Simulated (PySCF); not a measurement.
H₂Cl₂FGaS, singlet, at a GFN2-xTB geometry (such geometries of metal compounds can be far from the true shape).

The PySCF input:
```python
from pyscf import gto, scf, dft

mol = gto.M(
    atom='''
Ga    0.36567183    0.08257339    0.04174318
F     1.02012939   -1.59770621    0.11174612
Cl    0.19888300    0.98890460    1.91471493
Cl    0.65472014    1.02038127   -1.79941902
S    -2.00196977   -1.15547769   -0.24763400
H    -1.36390136   -1.95960945   -1.10186018
H    -1.63282663   -1.89102630    0.80422040
''',
    basis='pcseg-0',
    verbose=4,
    max_memory=1800,
)

mf = dft.RKS(mol)
mf.xc = 'camb3lyp'
mf = mf.density_fit(auxbasis='def2-universal-jkfit')
mf.kernel()
```

Task: Estimate the number of basis functions that DF-CAMB3LYP/pcseg-0 run with PySCF returns for this input.

Result: 74

Task: Estimate the nuclear repulsion energy that DF-CAMB3LYP/pcseg-0 returns for this input.

Result: 675.2321 Eh

Task: Give the Mulliken (on the basis functions themselves) charges in atom order at the level DF-CAMB3LYP/pcseg-0.

Result: Ga1 1.07, F2 -0.48, Cl3 -0.39, Cl4 -0.39, S5 -0.23, H6 0.21, H7 0.21
